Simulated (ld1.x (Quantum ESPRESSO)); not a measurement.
## Scattering properties, PAW potential for W (Z = 74)

tungsten, PAW, made with ld1.x (Quantum ESPRESSO) 7.5 (PBEsol, fully relativistic). Core [Kr] 4d10, reference 4f14 5s2 5p6 5d3 6s0 6p0 (charge +3). Waves: 5s (bound): rcut 1.85, rcutus 2.10 bohr; 6s (bound, empty): rcut 1.85, rcutus 2.10 bohr; 5p (bound): rcut 1.60, rcutus 2.20 bohr; 6p (bound, empty): rcut 1.60, rcutus 2.20 bohr; 5d (bound): rcut 2.50, rcutus 2.75 bohr; 5d channel at -1.55 Ry: rcut 2.50, rcutus 2.75 bohr; 4f (bound): rcut 1.05, rcutus 1.15 bohr; 4f channel at -2.85 Ry: rcut 1.05, rcutus 1.15 bohr. Local part: all-electron potential smoothed inside 2.40 bohr (lloc = -1). Core correction: Bessel-smoothed model core inside 0.65 bohr. Augmentation charge: BESSEL, radius 1.15 bohr.

Open shells are filled in proportion to 2j + 1 (rel_dist='average').

The phase is arctan(r·u′/u) with u = r·R(r), unwrapped; energies in Ry, scanned from -10 to 5 Ry. A pole is an energy at which the radial function vanishes at the test radius. The pseudo phase is shifted by a multiple of π to meet the all-electron one at the reference energy, and phase errors are pseudo minus all-electron; the curves can meet again beyond the range given. Levels narrower than the energy grid can be missing from the lists of poles.

Q: For each channel, where are the poles, and over which energies does the pseudopotential scatter like the atom?

A:

```tsv
channel	radius (bohr)	reference energy (Ry)	poles, all-electron	poles, pseudo	unbroken range about the reference energy with phases within 0.05 rad	phase error 1 Ry above the reference energy (rad)
s	3.01	-2.07	-7.91, -0.92	-7.91, -0.97, 3.14	below 0.1	-0.007
p1/2	3.01	-1.60	-5.79, 0.09	-5.79, 0.12	below 2.2	+0.002
p3/2	3.01	-1.49	-5.04, 0.54	-5.04, 0.45	below 1.6	-0.004
d3/2	3.01	-2.33	-2.11, 2.66	-2.11, 1.29	below -0.5	-0.000
d5/2	3.01	-2.26	-2.02, 2.78	-2.02, 1.50	below -0.4	-0.000
f5/2	3.01	-4.66	0.95	0.98	below 2.5	+0.000
```

The ghost test of this file was not conclusive.

Phases in the p1/2 channel:

| E (Ry) | all-electron | pseudo |
| --- | --- | --- |
| -10.00 | 1.452 | 1.452 |
| -9.52 | 1.448 | 1.448 |
| -9.04 | 1.443 | 1.443 |
| -8.56 | 1.438 | 1.438 |
| -8.08 | 1.433 | 1.433 |
| -7.60 | 1.426 | 1.427 |
| -7.12 | 1.419 | 1.419 |
| -6.64 | 1.409 | 1.409 |
| -6.16 | 1.392 | 1.392 |
| -5.68 | -1.717 | -1.717 |
| -5.20 | -1.754 | -1.754 |
| -4.72 | -1.775 | -1.774 |
| -4.24 | -1.799 | -1.799 |
| -3.76 | -1.832 | -1.832 |
| -3.28 | -1.883 | -1.882 |
| -2.80 | -1.971 | -1.970 |
| -2.32 | -2.172 | -2.171 |
| -1.84 | -2.879 | -2.878 |
| -1.36 | -4.114 | -4.114 |
| -0.88 | -4.496 | -4.494 |
| -0.40 | -4.635 | -4.632 |
| 0.08 | -4.711 | -4.707 |
| 0.56 | -4.767 | -4.761 |
| 1.04 | -4.817 | -4.807 |
| 1.52 | -4.874 | -4.856 |
| 2.00 | -4.953 | -4.918 |
| 2.48 | -5.099 | -5.013 |
| 2.96 | -5.502 | -5.205 |
| 3.44 | -6.734 | -5.768 |
| 3.92 | -7.409 | -6.937 |
| 4.40 | -7.609 | -7.430 |
| 4.88 | -7.699 | -7.602 |

Cost: the calculation behind this took 6.2 s of wall time on one thread (processor not recorded).
